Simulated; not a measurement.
A set of 12 reactions (redistribution), with CCSD(T)/CBS values in kJ/mol:

```json
{"reaction": "`B[SiH2][GeH3]` + `CCO[SiH](C)F` → `B[SiH2]OCC` + `C[SiH](F)[GeH3]`", "ΔE": "52.0"}
{"reaction": "`C=C[Se][Si](F)(F)F` + `O[CH2][GeH3]` → `F[Si](F)(F)[GeH3]` + `C=C[Se]CO`", "ΔE": "47.8"}
{"reaction": "`[NH2][GeH2][SiH2]F` + `O[SiH](F)[SiH3]` → `F[SiH2][GeH3]` + `N[SiH2][SiH](O)F`", "ΔE": "-46.0"}
{"reaction": "`CN[AsH]C` + `CBF` → `C[AsH]C` + `CNBF`", "ΔE": "-128.8"}
{"reaction": "`NB(N)Cl` + `[F][Al]([SH])[SH]` → `NB(F)Cl` + `[NH2][Al]([SH])[SH]`", "ΔE": "53.8"}
{"reaction": "`[SeH][CH]1[CH2][GeH2]1` + `C[SiH2]C=N` → `N=C[SiH2][SeH]` + `C[CH]1[CH2][GeH2]1`", "ΔE": "-66.3"}
{"reaction": "`[F][SnH2][Br]` + `CC[SiH2][SeH]` → `C[CH2][SnH2][F]` + `[SeH][SiH2]Br`", "ΔE": "23.8"}
{"reaction": "`C[SiH](O)[Si](O)(F)F` + `[SiH3]O[SiH3]` → `C[SiH](O)O[SiH3]` + `O[Si](F)(F)[SiH3]`", "ΔE": "-38.8"}
{"reaction": "`CB/C=C/[SiH3]` + `O/C=C/[SiH2]Cl` → `CB/C=C/O` + `[SiH3]/C=C\\[SiH2]Cl`", "ΔE": "-0.4"}
{"reaction": "`C[O][W](=[O])([Cl])([Cl])[Cl]` + `CO[SiH](O)[SiH3]` → `C[O][W](=[O])([OH])([Cl])[Cl]` + `CO[SiH]([SiH3])Cl`", "ΔE": "7.3"}
{"reaction": "`CBNCO` + `[CH3][Al]([F])[GeH3]` → `C[BH][Al]([CH3])[F]` + `OC[NH][GeH3]`", "ΔE": "215.3"}
{"reaction": "`C[O][Al]([F])[Br]` + `CC[SiH2]O[SiH3]` → `C[CH2][Al]([F])[Br]` + `CO[SiH2]O[SiH3]`", "ΔE": "18.5"}
```

Program: an electronic-structure code. Geometries: PBE0-D4/def2-TZVP. ΔE: electronic, gas phase. CCSD(T)/CBS is the MP2 limit (def2-TZVPP, def2-QZVPP) plus CCSD(T) − MP2 in def2-TZVPP, frozen cores. This one scheme is used for every species. Double bonds are as drawn, so ΔE can hold a change between cis and trans. Functionals use def2-TZVPP. B3LYP here is the variant with VWN-RPA as its local correlation; programs differ in this. Elements past krypton have def2 core potentials. For As, Br, Ge, Se, Sn, W outer-core shells are correlated without core-valence functions, which leaves a few kJ/mol of doubt a bond. Scalar relativity is left out up to krypton. Each species was taken in one conformer, which may not be the lowest.

(1) Give the mean, mean absolute and largest difference (level minus CCSD(T)/CBS, kJ/mol) for: PBE-D4, PBE0-D4, ωB97X-V, B2PLYP, r2SCAN, PBE0, B3LYP, MP2/def2-TZVPP, SCS-MP2/def2-TZVPP, CCSD(T)/def2-TZVPP, MP2/def2-QZVPP, SCS-MP2/def2-QZVPP, MP2/CBS(def2), CCSD/CBS(def2). (Best estimate.)

The largest T1 diagnostic in the set is 0.021, for `C[O][W](=[O])([OH])([Cl])[Cl]` (customary mark 0.02).

CCSD(T)/CBS is a level of theory with its own doubt, and the functionals carry their triple-zeta basis error, so these figures describe this set and don't rank the functionals.

Answers

(1) The program gave:
| level | mean | mean absolute | largest |
| --- | --- | --- | --- |
| PBE-D4 | -1.6 | 3.9 | -17.9 |
| PBE0-D4 | -0.8 | 3.0 | -8.5 |
| ωB97X-V | -0.9 | 2.8 | -8.3 |
| B2PLYP | 0.3 | 2.1 | -6.6 |
| r2SCAN | -0.8 | 3.4 | -9.4 |
| PBE0 | -0.9 | 3.0 | -11.2 |
| B3LYP | -0.5 | 3.3 | -12.6 |
| MP2/def2-TZVPP | 1.2 | 2.7 | 10.2 |
| SCS-MP2/def2-TZVPP | 0.8 | 3.0 | 6.4 |
| CCSD(T)/def2-TZVPP | -0.3 | 1.8 | -4.7 |
| MP2/def2-QZVPP | 1.5 | 2.4 | 11.0 |
| SCS-MP2/def2-QZVPP | 1.1 | 2.6 | 6.9 |
| MP2/CBS(def2) | 1.5 | 2.4 | 10.6 |
| CCSD/CBS(def2) | 0.0 | 1.2 | -2.6 |

Wall-clock times of runs on species here (5 to 15 atoms): PBE-D4/def2-TZVPP single point (48 runs), 1.1 to 16 s each on 2 to 4 threads, plus one NVIDIA H100 GPU for 7 of the runs; PBE0-D4/def2-TZVPP single point (48 runs), 1.2 to 10 s each on 2 to 4 threads, plus one NVIDIA H100 GPU for 7 of the runs; CCSD(T)/def2-QZVPP single point (5 runs), 9.5 to 18 s each on one NVIDIA H100 GPU, with 2 threads; MP2/def2-QZVPP single point (43 runs), 4.4 to 79 s each on 2 to 4 threads, plus one NVIDIA H100 GPU for 7 of the runs; CCSD(T)/def2-TZVPP single point (48 runs), 3.6 s to 7.7 min each on 2 to 4 threads, plus one NVIDIA H100 GPU for 11 of the runs; PBE0-D4/def2-TZVP vibrational analysis (30 runs), 34 s to 8.1 min each on 2 to 4 threads, plus one NVIDIA H100 GPU for 2 of the runs. They ran on various AMD EPYC, Arm Neoverse and Intel Xeon processors (where recorded). Some hosts and some GPUs were shared, and the program was a development build.
